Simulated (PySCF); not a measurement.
Isomers of C4H13ClSSi2.

All values: PBE0/pcSseg-1 (PySCF) at GFN2-xTB geometries, gas phase, one conformer each.

Question: Rank by HOMO–LUMO gap, lowest first.
A. `[CH3:1][S:2][C@@:3]([CH3:4])([SiH3:5])[CH2:6][SiH2:7][Cl:8]` with C1–S2–C3–C4 53°, S2–C3–C6–Si7 -178°, C3–C6–Si7–Cl8 -175°
B. `[CH3:1][S:2][SiH2:3][CH2:4][C@@H:5]([CH3:6])[SiH2:7][Cl:8]` with C1–S2–Si3–C4 -173°, S2–Si3–C4–C5 -45°, Si3–C4–C5–C6 168°, C4–C5–Si7–Cl8 -48°
C. `[CH3:1][C:2]([CH3:3])([CH3:4])[Si@H:5]([Cl:6])[S:7][SiH3:8]` with C2–Si5–S7–Si8 170°
D. `[CH3:1][S:2][Si@@H:3]([Cl:4])[CH2:5][CH2:6][CH2:7][SiH3:8]` with C1–S2–Si3–Cl4 50°, S2–Si3–C5–C6 176°, Si3–C5–C6–C7 180°, C5–C6–C7–Si8 179°
E. `[CH3:1][CH2:2][C@H:3]([SiH2:4][Cl:5])[SiH2:6][S:7][CH3:8]` with C1–C2–C3–Si4 64°, C2–C3–Si4–Cl5 167°, C2–C3–Si6–S7 -39°, C3–Si6–S7–C8 -176°
F. `[CH3:1][CH2:2][CH2:3][Si@H:4]([Cl:5])[S:6][SiH2:7][CH3:8]` with C1–C2–C3–Si4 178°, C2–C3–Si4–Cl5 -56°, C3–Si4–S6–Si7 176°, Si4–S6–Si7–C8 178°

Answer: A (6.37 eV), E (6.74 eV), B (7.01 eV), D (7.23 eV), C (7.42 eV), F (7.74 eV).

Question: Rank by HOMO energy, highest first.
A. `[CH3:1][CH2:2][CH2:3][Si@H:4]([Cl:5])[S:6][SiH2:7][CH3:8]` with C1–C2–C3–Si4 178°, C2–C3–Si4–Cl5 -56°, C3–Si4–S6–Si7 176°, Si4–S6–Si7–C8 178°
B. `[CH3:1][S:2][SiH2:3][CH2:4][C@@H:5]([CH3:6])[SiH2:7][Cl:8]` with C1–S2–Si3–C4 -173°, S2–Si3–C4–C5 -45°, Si3–C4–C5–C6 168°, C4–C5–Si7–Cl8 -48°
C. `[CH3:1][CH:2]([CH3:3])[SiH2:4][S:5][CH2:6][SiH2:7][Cl:8]` with C1–C2–Si4–S5 62°, C2–Si4–S5–C6 180°, Si4–S5–C6–Si7 180°, S5–C6–Si7–Cl8 180°
D. `[CH3:1][S:2][C@@:3]([CH3:4])([SiH3:5])[CH2:6][SiH2:7][Cl:8]` with C1–S2–C3–C4 53°, S2–C3–C6–Si7 -178°, C3–C6–Si7–Cl8 -175°

Answer: D (-6.47 eV), B (-6.81 eV), C (-6.94 eV), A (-7.34 eV).

Question: Rank by dipole moment, lowest first.
A. `[CH3:1][SiH2:2][S:3][Si@@H:4]([Cl:5])[CH:6]([CH3:7])[CH3:8]` with C1–Si2–S3–Si4 168°, Si2–S3–Si4–Cl5 42°, S3–Si4–C6–C7 -179°
B. `[CH3:1][CH:2]([CH3:3])[SiH2:4][S:5][CH2:6][SiH2:7][Cl:8]` with C1–C2–Si4–S5 62°, C2–Si4–S5–C6 180°, Si4–S5–C6–Si7 180°, S5–C6–Si7–Cl8 180°
C. `[CH3:1][S:2][C@@:3]([CH3:4])([SiH3:5])[CH2:6][SiH2:7][Cl:8]` with C1–S2–C3–C4 53°, S2–C3–C6–Si7 -178°, C3–C6–Si7–Cl8 -175°
D. `[CH3:1][CH2:2][C@H:3]([SiH2:4][Cl:5])[SiH2:6][S:7][CH3:8]` with C1–C2–C3–Si4 64°, C2–C3–Si4–Cl5 167°, C2–C3–Si6–S7 -39°, C3–Si6–S7–C8 -176°

Answer: A (0.75 D), D (1.18 D), C (1.80 D), B (2.01 D).

All values together:

| SMILES | μ (D) | HOMO (eV) | LUMO (eV) | lowest IAO charge (e) | highest IAO charge (e) | lowest Hirshfeld charge (e) | highest Hirshfeld charge (e) |
| --- | --- | --- | --- | --- | --- | --- | --- |
| CS[SiH2]C[C@@H](C)[SiH2]Cl | 1.27 | -6.81 | 0.19 | -0.530 (C) | +0.782 (Si) | -0.159 (C) | +0.342 (Si) |
| CCC[Si@H](Cl)S[SiH2]C | 0.89 | -7.34 | 0.40 | -0.714 (C) | +0.853 (Si) | -0.207 (C) | +0.335 (Si) |
| C[SiH2]S[Si@@H](Cl)C(C)C | 0.75 | -7.30 | 0.27 | -0.715 (C) | +0.844 (Si) | -0.208 (C) | +0.333 (Si) |
| CC(C)(C)[Si@H](Cl)S[SiH3] | 0.75 | -7.44 | -0.02 | -0.441 (S) | +0.824 (Si) | -0.168 (S) | +0.333 (Si) |
| CS[C@@](C)([SiH3])C[SiH2]Cl | 1.80 | -6.47 | -0.10 | -0.538 (C) | +0.793 (Si) | -0.170 (C) | +0.343 (Si) |
| CC[C@H]([SiH2]Cl)[SiH2]SC | 1.18 | -6.83 | -0.08 | -0.653 (C) | +0.790 (Si) | -0.193 (C) | +0.339 (Si) |
| CS[Si@@H](Cl)CCC[SiH3] | 0.74 | -7.02 | 0.21 | -0.540 (C) | +0.847 (Si) | -0.156 (C) | +0.333 (Si) |
| CC(C)[SiH2]SC[SiH2]Cl | 2.01 | -6.94 | -0.11 | -0.629 (C) | +0.825 (Si) | -0.165 (C) | +0.346 (Si) |

Conformers: `[CH3:1][S:2][SiH2:3][CH2:4][C@@H:5]([CH3:6])[SiH2:7][Cl:8]` with C1–S2–Si3–C4 -173°, S2–Si3–C4–C5 -45°, Si3–C4–C5–C6 168°, C4–C5–Si7–Cl8 -48°; `[CH3:1][CH2:2][CH2:3][Si@H:4]([Cl:5])[S:6][SiH2:7][CH3:8]` with C1–C2–C3–Si4 178°, C2–C3–Si4–Cl5 -56°, C3–Si4–S6–Si7 176°, Si4–S6–Si7–C8 178°; `[CH3:1][SiH2:2][S:3][Si@@H:4]([Cl:5])[CH:6]([CH3:7])[CH3:8]` with C1–Si2–S3–Si4 168°, Si2–S3–Si4–Cl5 42°, S3–Si4–C6–C7 -179°; `[CH3:1][C:2]([CH3:3])([CH3:4])[Si@H:5]([Cl:6])[S:7][SiH3:8]` with C2–Si5–S7–Si8 170°; `[CH3:1][S:2][C@@:3]([CH3:4])([SiH3:5])[CH2:6][SiH2:7][Cl:8]` with C1–S2–C3–C4 53°, S2–C3–C6–Si7 -178°, C3–C6–Si7–Cl8 -175°; `[CH3:1][CH2:2][C@H:3]([SiH2:4][Cl:5])[SiH2:6][S:7][CH3:8]` with C1–C2–C3–Si4 64°, C2–C3–Si4–Cl5 167°, C2–C3–Si6–S7 -39°, C3–Si6–S7–C8 -176°; `[CH3:1][S:2][Si@@H:3]([Cl:4])[CH2:5][CH2:6][CH2:7][SiH3:8]` with C1–S2–Si3–Cl4 50°, S2–Si3–C5–C6 176°, Si3–C5–C6–C7 180°, C5–C6–C7–Si8 179°; `[CH3:1][CH:2]([CH3:3])[SiH2:4][S:5][CH2:6][SiH2:7][Cl:8]` with C1–C2–Si4–S5 62°, C2–Si4–S5–C6 180°, Si4–S5–C6–Si7 180°, S5–C6–Si7–Cl8 180°.

Timing: 8 timed runs behind this (PBE0/pcSseg-1 NMR shielding; inputs of 21 atoms) took 50 s to 2.5 min of wall time each (median 1.8 min), on one thread of various AMD EPYC and Arm Neoverse processors. The hosts were shared with other jobs, which can slow a run.
